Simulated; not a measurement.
`BC1=C(C)S1` + `C[NH][GeH3]` → `B[N](C)[GeH3]` + `CC1=CS1` at 400 K and 1 bar (ligand exchange at a B–C bond).

Calculated with an electronic-structure code (gas phase, PBE0-D4/def2-TZVP geometries, no zero-point term in ΔE). CCSD(T)/CBS is the MP2 limit (def2-TZVPP, def2-QZVPP) plus CCSD(T) − MP2 in def2-TZVPP, frozen cores. For Ge outer-core shells are correlated without core-valence functions, which leaves a few kJ/mol of doubt a bond. Scalar relativity is left out up to krypton.

| species | CCSD(T)/CBS energy (Eh) | H − E (kJ/mol) | S (J/(mol·K)) |
| --- | --- | --- | --- |
| `BC1=C(C)S1` | -539.64554 | 212.7 | 361.8 |
| `C[NH][GeH3]` | -2173.06430 | 229.8 | 337.7 |
| `B[N](C)[GeH3]` | -2198.49616 | 267.2 | 368.1 |
| `CC1=CS1` | -514.24663 | 176.0 | 319.3 |

H − E and S are ideal-gas, rigid-rotor, harmonic terms from PBE0-D4/def2-TZVP, for one conformer and one mirror image of each species. 1 Eh = 2625.50 kJ/mol, R = 8.31446 J/(mol·K).

Question: By hand: ΔE, ΔH, ΔS and ΔG.

Answer: ΔE = (-2198.49616) + (-514.24663) − (-539.64554) − (-2173.06430) = -0.03295 Eh = -86.5 kJ/mol. Δ(H − E) = 267.2 + 176.0 − 212.7 − 229.8 = 0.7, so ΔH = -85.8 kJ/mol. ΔS = 368.1 + 319.3 − 361.8 − 337.7 = -12.1 J/(mol·K). ΔG = -85.8 − 400 × (-12.1)/1000 = -81.0 kJ/mol.

Question: By hand: the equilibrium constant, and the temperature at which ΔG would vanish if ΔH and ΔS stayed fixed.

Answer: log₁₀ K = −ΔG/(RT ln 10) = 10.6. ΔG = 0 at ΔH/ΔS = 7091 K, far beyond where these terms or the molecules hold.

The number of gas molecules stays the same, so ΔS is small and ΔH decides. A doubt of 5 kJ/mol in ΔE shifts log₁₀ K by 0.7 here. Other conformers and mirror images would add mixing entropy, several J/(mol·K) or more a flexible species. These are equilibria of isolated gas molecules and say nothing of rates. Largest T1 diagnostic: 0.018 (customary marks: 0.02 for closed shells, 0.045 for open ones).

Wall-clock times of runs on species here (8 to 12 atoms): PBE0-D4/def2-TZVPP single point (4 runs), 2.1 to 5.5 s each on 2 threads; PBE0-D4/def2-TZVP vibrational analysis (4 runs), 63 s to 3.8 min each on 2 threads, plus one NVIDIA H100 GPU for one of the runs. They ran on various AMD EPYC and Arm Neoverse processors (where recorded). Some hosts and some GPUs were shared with other jobs. The program was a development build.
